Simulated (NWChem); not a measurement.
System: Ga2H6; SMILES of its parts [GaH3].[GaH3]

Here is an NWChem input.

```
start job
memory heap 200 mb stack 900 mb global 1100 mb
geometry units angstroms
  Ga     1.296528     0.027351     0.003467
  Ga    -1.296528    -0.027351     0.003467
  H     -0.024844     1.181454     0.007446
  H      1.953029     0.040821     1.413730
  H      1.943512     0.040772    -1.411240
  H      0.024844    -1.181454     0.007446
  H     -1.953029    -0.040821     1.413730
  H     -1.943512    -0.040772    -1.411240
end
basis spherical
  Ga library sto-3g
  H library sto-3g
end
dft
  xc hfexch
  iterations 150
end
driver
  maxiter 120
end
task dft optimize
task dft freq
```

The level has its own optimisation; frequencies are unscaled. Brackets give each atom's bonded neighbours.

### Question
Predict the main results of this run. (Hartree-Fock/STO-3G.) Quantities: r Ga–Ga (Å); r Ga–H [Ga(GaHHHH)–H(GaGa)] (Å); r Ga–H [Ga(GaHHHH)–H(Ga)] (Å); highest harmonic frequency (cm⁻¹); lowest (cm⁻¹); zero-point energy (kcal/mol).

### Answer
| Quantity | Value |
|---|---|
| r Ga–Ga (Å) | 2.291 |
| r Ga–H [Ga(GaHHHH)–H(GaGa)] (Å) | 1.585 |
| r Ga–H [Ga(GaHHHH)–H(Ga)] (Å) | 1.325 |
| highest harmonic frequency (cm⁻¹) | 2265 |
| lowest (cm⁻¹) | 176 |
| zero-point energy (kcal/mol) | 28.3 |
